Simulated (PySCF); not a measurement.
Ga2(mu-Cl)2(Me)4 (C4H12Cl2Ga2), SMILES [Cl][Ga]([CH3])[CH3].[Cl][Ga]([CH3])[CH3] (of the two monomers; the molecule is their bridged dimer), neutral, multiplicity 1. Atoms are numbered in the order given.

```xyz
20

Ga     1.6975     0.0000    -0.0015
Ga    -1.6975     0.0000    -0.0015
Cl     0.0000    -1.6934     0.0110
C      2.4454     0.0000     1.8035
H      3.0693     0.8924     1.9642
H      1.6360     0.0000     2.5472
H      3.0693    -0.8924     1.9642
C      2.4170     0.0000    -1.8181
H      3.0383     0.8924    -1.9887
H      3.0383    -0.8924    -1.9887
H      1.5962     0.0000    -2.5492
Cl     0.0000     1.6934     0.0110
C     -2.4454     0.0000     1.8035
H     -3.0693     0.8924     1.9642
H     -3.0693    -0.8924     1.9642
H     -1.6360     0.0000     2.5472
C     -2.4170     0.0000    -1.8181
H     -3.0383     0.8924    -1.9887
H     -1.5962     0.0000    -2.5492
H     -3.0383    -0.8924    -1.9887
```
Charge 0, spin multiplicity 1.

Geometry: PBE0-D3(BJ)/def2-SVP. The isomer is the one that the SMILES or the coordinates give; other isomers of the formula were not compared.

Method: C-PCM-B3LYP/def2-SVP (PySCF).

The values are the electrostatic part of the solvation free energy, E(continuum) − E(gas) at the gas-phase geometry, in a cavity of scaled van der Waals radii (PySCF's table); cavitation and dispersion terms are not included. A continuum can't describe solvent molecules that bind to the metal. In vacuum the orbital gap is 7.48 eV. The dipole moment in vacuum is 0.02 D.

```tsv
solvent	ε	ΔG(elec) (kcal/mol)	dipole (D)	gap (eV)
water	78.36	-2.9	0.03	7.54
dichloromethane	8.93	-2.6	0.03	7.53
dimethylsulfoxide	46.83	-2.9	0.03	7.54
```
